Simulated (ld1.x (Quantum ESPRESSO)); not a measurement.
**einsteinium: ultrasoft pseudisation with PBEsol, scalar-relativistic reference atom.**

```json
{"Element": "einsteinium", "Generator": "ld1.x (Quantum ESPRESSO) 7.5", "Type": "ultrasoft", "Functional": "PBEsol", "Relativity": "scalar-relativistic", "Frozen core": "[Xe] 4f14 5d10", "Valence charge": "21", "Reference configuration": "5f11 6s2 6p6 6d0.5 7s1.5 7p0", "Partial waves": "6s (bound): rcut 1.65, rcutus 1.75 bohr; 7s (bound): rcut 1.65, rcutus 1.75 bohr; 6p (bound): rcut 2.65, rcutus 3.10 bohr; 7p (bound, empty): rcut 2.65, rcutus 3.10 bohr; 6d (bound): rcut 3.35, rcutus 3.65 bohr; 6d channel at 0.5 Ry: rcut 3.35, rcutus 3.65 bohr; 5f (bound): rcut 0.95, rcutus 1.30 bohr; 5f channel at 1.15 Ry: rcut 0.95, rcutus 1.30 bohr", "Local potential": "all-electron potential smoothed inside 1.00 bohr (lloc = -1)", "Core correction": "none", "Augmentation charge": "built from norm-conserving waves at rcut, not smoothed further"}
```

All-electron outer shells of the reference configuration (PBEsol, scalar-relativistic, ld1.x):

```json
{"shell": "5p", "level (eV)": "-272.00", "outermost node (bohr)": "0.36", "outermost maximum (bohr)": "0.62"}
{"shell": "5d", "level (eV)": "-131.39", "outermost node (bohr)": "0.38", "outermost maximum (bohr)": "0.69"}
{"shell": "6s", "level (eV)": "-58.19", "outermost node (bohr)": "0.67", "outermost maximum (bohr)": "1.17"}
{"shell": "6p", "level (eV)": "-24.55", "outermost node (bohr)": "0.77", "outermost maximum (bohr)": "1.43"}
{"shell": "5f", "level (eV)": "-4.51", "outermost node (bohr)": "0.38", "outermost maximum (bohr)": "0.84"}
{"shell": "7s", "level (eV)": "-4.08", "outermost node (bohr)": "1.53", "outermost maximum (bohr)": "3.25"}
{"shell": "7p", "level (eV)": "-0.91", "outermost node (bohr)": "2.03", "outermost maximum (bohr)": "5.10"}
{"shell": "6d", "level (eV)": "-0.69", "outermost node (bohr)": "0.93", "outermost maximum (bohr)": "2.44"}
```

**Question.** Does this generation succeed?

**Answer.** No. ld1.x (Quantum ESPRESSO) 7.5 stopped with "chargeps: negative rho": the pseudo-density turned negative during the self-consistent test, most likely because a state had been found with a wrong node count and its wave set to zero before. Before that it printed "Warning: n=1, l=0 expected 0 nodes, found 1".

Timing: the run behind this lasted 2 s of wall time on one thread (processor not recorded).
